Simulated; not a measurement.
Results of a calculation; reference values are marked as such.
Ar V, 14 electrons, occupied as [Ne] 3s2 3p2.

Level of theory: scalar-relativistic Kohn-Sham, SCAN, spin-unpolarised, spherical densities, finite nucleus; meta-GGA in the generalised Kohn-Sham scheme; Fermi nuclear charge, rms radius 3.4274 fm (a radial shooting solver on a logarithmic mesh with Libxc functionals).

Energy parts (hartree):
total: -524.10976
kinetic: 527.00384
electron-nucleus: -1216.46103
Hartree: 194.41680
exchange-correlation: -29.06937

Orbitals (lengths in bohr, moments of r in powers of bohr):
orbital  occ.  eigenvalue (hartree)      <r^4>
1s          2             -117.8584  0.0002531
2s          2             -13.63237    0.07181
2p          6             -11.09538    0.06347
3s          2              -3.03287      5.016
3p          2              -2.40923      6.789

The highest occupied level is 3p at -65.558 eV. The density falls to 0.001 e/bohr^3 at r = 2.78 bohr. The electron density at the nucleus is 4358 e/bohr^3 (large components only). Summed over all electrons, <r^2> = 9.205 bohr^2, which gives a Langevin (diamagnetic) susceptibility term of -7.29 x 10^-6 cm^3/mol.

Cost: the calculation behind this took 0.12 s of wall time on one thread (processor not recorded).
